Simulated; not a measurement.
Input (wB97M-V/def2-TZVPD):

Input:
```yaml
crystal:
  periodic: [false, false, false]
  atoms:
    - {symbol: C, position_ang: [1.24889928, 0.11989250, 0.43704499]}
    - {symbol: C, position_ang: [0.09848013, 0.00945395, 0.03446254]}
    - {symbol: C, position_ang: [-1.16217014, -0.11156663, -0.40669463]}
    - {symbol: H, position_ang: [2.25840526, 0.21680359, 0.79031569]}
    - {symbol: H, position_ang: [-1.65635077, 0.71686991, -0.91200534]}
    - {symbol: H, position_ang: [-1.71331014, -1.04035242, -0.26718776]}
basis:
  gaussian:
    orbitals: def2-TZVPD
hamiltonian:
  xc: {name: wB97M-V}
total_charge: 1
output: {forces: true}
```

End of the output:

```
mean field evaluation 2: about -3145.7335 eV, gradient 2.9e1 eV
mean field evaluation 4: about -3147.6232 eV, gradient 2.0e0 eV
mean field evaluation 8: about -3147.6184 eV, gradient 7.2e-2 eV
mean field evaluation 16: about -3147.6185 eV, gradient 4.7e-5 eV
mean field -3147.61845236 eV, -115.6728445919 hartree, gradient 4.7e-5 eV, S^2 0.000000; 0 other end points of the search recorded, 0 dependent functions left out
the calculation of the forces begins
reference -3147.61848973 eV, -115.6728459652 hartree; 10, 10 occupied and 128, 128 virtual orbitals, 675 factors
Total energy: -3147.61848973 eV, -115.6728459652 hartree
Atom 0 at     1.248899     0.119892     0.437045 Å, force    -0.222602    -0.021369    -0.077898 eV/Å
Atom 1 at     0.098480     0.009454     0.034463 Å, force     0.134819     0.012942     0.047179 eV/Å
Atom 2 at    -1.162170    -0.111567    -0.406695 Å, force    -0.019111    -0.001835    -0.006688 eV/Å
Atom 3 at     2.258405     0.216804     0.790316 Å, force     0.013514     0.001297     0.004729 eV/Å
Atom 4 at    -1.656351     0.716870    -0.912005 Å, force     0.046095    -0.013881     0.023078 eV/Å
Atom 5 at    -1.713310    -1.040352    -0.267188 Å, force     0.047285     0.022846     0.009600 eV/Å
Dipole moment:    -0.090208    -0.008660    -0.031568 e Å
```
